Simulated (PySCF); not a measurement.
Calculation: PBE-D3(BJ)/def2-TZVP // PBE-D3(BJ)/def2-SVP (PySCF). All species are isolated molecules in the gas phase. One relaxed conformer stands for a flexible species; it need not be the lowest. 

Reference species: [Hf(F)3(N(CH3)2)] (neutral, multiplicity 1).

HOMO–LUMO gap: 4.29 eV
mean distance from the central atom to its bonded neighbours: 2.326 Å
charge on the central atom (Mulliken): 1.33 e

Changed species: [Hf(F)3(Cl)] (Y = Cl; the reference has Y = N(CH3)2).

**Question.** What does the change do to the HOMO–LUMO gap, mean distance from the central atom to its bonded neighbours and charge on the central atom (Mulliken)?

**Answer.** the HOMO–LUMO gap increases by 2.10 eV, to 6.39 eV; the mean distance from the central atom to its bonded neighbours drops by 0.304 Å, to 2.022 Å; the charge on the central atom (Mulliken) rises by 0.11 e, to 1.44 e.
